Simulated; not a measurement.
Species: Pa XII. Configuration: [Kr] 4d10 4f14 5s2 5p5 5d10 6s2 6p1 (not the ground configuration).

Calculated with a radial shooting solver on a logarithmic mesh with Libxc functionals: scalar-relativistic Kohn-Sham, BLYP, spin-polarised, spherical densities, finite nucleus; open shells are filled with parallel spins first (spin-orbit coupling, left out, can overturn this in heavy ions); Fermi nuclear charge, rms radius 5.6995 fm.

Energy parts (Ry):
| part | energy |
|---|---|
| total | -54312.2317 |
| kinetic | 63522.9598 |
| electron-nucleus | -136171.7650 |
| Hartree | 19251.4466 |
| exchange-correlation | -914.8731 |

Orbitals (lengths in bohr, moments of r in powers of bohr; r(90%) holds 90 % of the orbital's charge):
orbital	occ.	eigenvalue (Ry)	<r^4>	r(90%)	<1/r>
1s up	1	-8310.695	2.077e-07	0.0257	120.2
1s down	1	-8310.672	2.077e-07	0.0257	120.2
2s up	1	-1557.916	0.00002859	0.0910	28.34
2s down	1	-1557.904	0.00002859	0.0910	28.33
2p up	3	-1302.167	0.00002572	0.0885	23.82
2p down	3	-1302.148	0.00002572	0.0885	23.82
3s up	1	-401.2732	0.001009	0.221	10.46
3s down	1	-401.2580	0.001009	0.221	10.46
3p up	3	-330.0287	0.001193	0.231	9.183
3p down	3	-330.0120	0.001193	0.231	9.183
3d up	5	-266.9411	0.0009201	0.217	8.531
3d down	5	-266.9247	0.0009201	0.217	8.531
4s up	1	-110.7673	0.02051	0.466	4.562
4s down	1	-110.7417	0.02050	0.466	4.562
4p up	3	-87.45183	0.02830	0.506	4.026
4p down	3	-87.42562	0.02828	0.506	4.026
4d up	5	-63.56409	0.03567	0.538	3.638
4d down	5	-63.53515	0.03561	0.538	3.639
4f up	7	-38.12451	0.04166	0.560	3.295
4f down	7	-38.09297	0.04152	0.560	3.296
5s up	1	-33.76999	0.3621	0.952	2.066
5s down	1	-33.66674	0.3622	0.952	2.067
5p up	3	-26.46946	0.5750	1.07	1.799
5p down	2	-26.36596	0.5754	1.07	1.798
5d up	5	-18.57982	1.060	1.25	1.520
5d down	5	-18.48076	1.059	1.25	1.520
6s up	1	-13.79780	5.316	1.86	0.9998
6s down	1	-13.68954	5.318	1.86	1.002
6p up	1	-11.46460	8.704	2.10	0.8734
6p down	0	-11.35047	8.800	2.11	0.8730

The highest occupied level is 6p up at -155.98 eV. Spin moment in Bohr magnetons: 2. The spin density at the nucleus is -18.93 e/bohr^3 (1s -10.48, 2s 3.22, 3s 4.06, 4s 3.11, 5s -6.76, 6s -12.07).

The run behind this took 0.28 s (wall time) on one thread (processor not recorded).
